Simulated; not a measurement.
A structure relaxed at r2SCAN-D4/def2-SVP, charge 0, singlet:

```xyz
13

Ge   -0.551   -1.983   -0.696
H     0.295   -2.819   -1.665
H    -0.639   -2.648    0.686
H    -1.987   -1.835   -1.261
N     0.333   -0.386   -0.466
C    -0.251    0.644    0.382
C     0.767    1.726    0.715
H     0.688    0.005   -1.338
H    -1.157    1.118   -0.060
H    -0.591    0.163    1.317
H     1.651    1.286    1.202
H     0.335    2.488    1.383
H     1.107    2.240   -0.200
```

(1) Give its formula, name or SMILES.

(2) Summarise the bond lengths by kind (pairs closer than 1.2 times the sum of covalent radii, bridged metal pairs left out).

## Answers

(1) GeH3(NHEt) (C₂H₉GeN).

(2) 1 × Ge–N 1.84 Å; 1 × C–N 1.46 Å; 1 × C–C 1.52 Å; 5 × C–H 1.10 to 1.11 Å; 3 × Ge–H 1.53 to 1.55 Å; 1 × H–N 1.02 Å.

Timing: the r2SCAN-D4/def2-SVP relaxation behind this (13 atoms in its input) took 12 s of wall time on 4 threads of Intel Xeon 6975P-C. The host was shared, and the program was a development build.
